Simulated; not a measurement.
Consider the ligand exchange at a Mg–N bond: `[NH2][Mg][O][SiH3]` + CH₃OH → `C[O][Mg][O][SiH3]` + NH₃.

Computed with an electronic-structure code on PBE0-D4/def2-TZVP structures; ΔE is electronic, products minus reactants. CCSD(T)/CBS is the MP2 limit (def2-TZVPP, def2-QZVPP) plus CCSD(T) − MP2 in def2-TZVPP, frozen cores. This one scheme is used for every species. DFT in def2-TZVPP. B3LYP here is the variant with VWN-RPA as its local correlation; programs differ in this. HSE06 is defined as in plane-wave codes. For Mg outer-core shells are correlated without core-valence functions, which leaves a few kJ/mol of doubt a bond. Each species was taken in one conformer, which may not be the lowest.

```json
{"level": "LDA (SPW92)", "ΔE (kJ/mol)": "-56.4", "difference from CCSD(T)/CBS": "6.6"}
{"level": "PBE-D4", "ΔE (kJ/mol)": "-56.6", "difference from CCSD(T)/CBS": "6.4"}
{"level": "revPBE-D4", "ΔE (kJ/mol)": "-56.8", "difference from CCSD(T)/CBS": "6.2"}
{"level": "BLYP-D4", "ΔE (kJ/mol)": "-60.6", "difference from CCSD(T)/CBS": "2.4"}
{"level": "r2SCAN-D4", "ΔE (kJ/mol)": "-62.2", "difference from CCSD(T)/CBS": "0.8"}
{"level": "B97M-V", "ΔE (kJ/mol)": "-62.4", "difference from CCSD(T)/CBS": "0.6"}
{"level": "B3LYP-D4", "ΔE (kJ/mol)": "-61.8", "difference from CCSD(T)/CBS": "1.2"}
{"level": "r2SCAN0-D4", "ΔE (kJ/mol)": "-62.2", "difference from CCSD(T)/CBS": "0.8"}
{"level": "HSE06-D4", "ΔE (kJ/mol)": "-58.0", "difference from CCSD(T)/CBS": "5.0"}
{"level": "BHLYP-D4", "ΔE (kJ/mol)": "-64.0", "difference from CCSD(T)/CBS": "-1.0"}
{"level": "ωB97X-V", "ΔE (kJ/mol)": "-60.1", "difference from CCSD(T)/CBS": "2.9"}
{"level": "ωB97M-V", "ΔE (kJ/mol)": "-58.6", "difference from CCSD(T)/CBS": "4.4"}
{"level": "B2PLYP", "ΔE (kJ/mol)": "-61.7", "difference from CCSD(T)/CBS": "1.3"}
{"level": "PBE-QIDH", "ΔE (kJ/mol)": "-60.4", "difference from CCSD(T)/CBS": "2.6"}
{"level": "PBE", "ΔE (kJ/mol)": "-56.1", "difference from CCSD(T)/CBS": "6.9"}
{"level": "revPBE", "ΔE (kJ/mol)": "-55.9", "difference from CCSD(T)/CBS": "7.1"}
{"level": "BLYP", "ΔE (kJ/mol)": "-59.7", "difference from CCSD(T)/CBS": "3.3"}
{"level": "r2SCAN", "ΔE (kJ/mol)": "-62.0", "difference from CCSD(T)/CBS": "1.0"}
{"level": "PBE0", "ΔE (kJ/mol)": "-57.8", "difference from CCSD(T)/CBS": "5.2"}
{"level": "B3LYP", "ΔE (kJ/mol)": "-60.9", "difference from CCSD(T)/CBS": "2.1"}
{"level": "r2SCANh", "ΔE (kJ/mol)": "-62.0", "difference from CCSD(T)/CBS": "1.0"}
{"level": "r2SCAN0", "ΔE (kJ/mol)": "-62.0", "difference from CCSD(T)/CBS": "1.0"}
{"level": "HSE06", "ΔE (kJ/mol)": "-57.5", "difference from CCSD(T)/CBS": "5.5"}
{"level": "BHLYP", "ΔE (kJ/mol)": "-63.2", "difference from CCSD(T)/CBS": "-0.2"}
{"level": "LC-ωPBE", "ΔE (kJ/mol)": "-60.3", "difference from CCSD(T)/CBS": "2.7"}
{"level": "RPA@PBE/def2-TZVPP", "ΔE (kJ/mol)": "-57.6", "difference from CCSD(T)/CBS": "5.4"}
{"level": "HF/def2-SVP", "ΔE (kJ/mol)": "-77.4", "difference from CCSD(T)/CBS": "-14.4"}
{"level": "MP2/def2-SVP", "ΔE (kJ/mol)": "-74.6", "difference from CCSD(T)/CBS": "-11.6"}
{"level": "CCSD(T)/def2-SVP", "ΔE (kJ/mol)": "-73.8", "difference from CCSD(T)/CBS": "-10.8"}
{"level": "HF/def2-TZVPP", "ΔE (kJ/mol)": "-65.0", "difference from CCSD(T)/CBS": "-2.0"}
{"level": "MP2/def2-TZVPP", "ΔE (kJ/mol)": "-61.3", "difference from CCSD(T)/CBS": "1.7"}
{"level": "SCS-MP2/def2-TZVPP", "ΔE (kJ/mol)": "-61.8", "difference from CCSD(T)/CBS": "1.2"}
{"level": "CCSD/def2-TZVPP", "ΔE (kJ/mol)": "-60.4", "difference from CCSD(T)/CBS": "2.6"}
{"level": "CCSD(T)/def2-TZVPP", "ΔE (kJ/mol)": "-59.4", "difference from CCSD(T)/CBS": "3.6"}
{"level": "HF/def2-QZVPP", "ΔE (kJ/mol)": "-67.2", "difference from CCSD(T)/CBS": "-4.2"}
{"level": "MP2/def2-QZVPP", "ΔE (kJ/mol)": "-64.1", "difference from CCSD(T)/CBS": "-1.1"}
{"level": "SCS-MP2/def2-QZVPP", "ΔE (kJ/mol)": "-64.5", "difference from CCSD(T)/CBS": "-1.5"}
{"level": "HF/CBS(def2)", "ΔE (kJ/mol)": "-67.5", "difference from CCSD(T)/CBS": "-4.5"}
{"level": "MP2/CBS(def2)", "ΔE (kJ/mol)": "-64.9", "difference from CCSD(T)/CBS": "-1.9"}
{"level": "CCSD/CBS(def2)", "ΔE (kJ/mol)": "-64.0", "difference from CCSD(T)/CBS": "-1.0"}
{"level": "CCSD(T)/CBS", "ΔE (kJ/mol)": "-63.0", "difference from CCSD(T)/CBS": "0"}
```

Largest T1 diagnostic among the species: 0.011.

In def2-TZVPP, CCSD(T) changes the Hartree–Fock value by +5.6 kJ/mol (the triples alone add +1.0 kJ/mol) and MP2 changes it by +3.7 kJ/mol. At CCSD(T), def2-SVP lies −10.8 kJ/mol from the extrapolated value and def2-TZVPP +3.6 kJ/mol. Leaving LDA and LC-ωPBE aside and taking each functional with its dispersion term where it has one, the values spread over 7.3 kJ/mol, from BHLYP-D4 to PBE-D4.

CCSD(T)/CBS has its own doubt, a few kJ/mol and more with outer-core shells, so smaller differences from it don't rank the levels.

Wall-clock times of runs on species here (4 to 11 atoms): revPBE-D4/def2-TZVPP single point (4 runs), 0.56 to 2.5 s each; PBE0-D4/def2-TZVPP single point (4 runs), 0.46 to 3.6 s each; CCSD(T)/def2-SVP single point (4 runs), 0.51 to 7.5 s each; wB97X-V/def2-TZVPP single point (4 runs), 1.9 to 11 s each; PBE0-D4/def2-TZVP relaxation (4 runs), 2.4 to 27 s each; PBE0-D4/def2-TZVP vibrational analysis (4 runs), 7.5 s to 2.3 min each. They ran on 2 to 4 threads of AMD EPYC 7R13 or Arm Neoverse V1 (where recorded). Some hosts were shared with other jobs. The program was a development build.
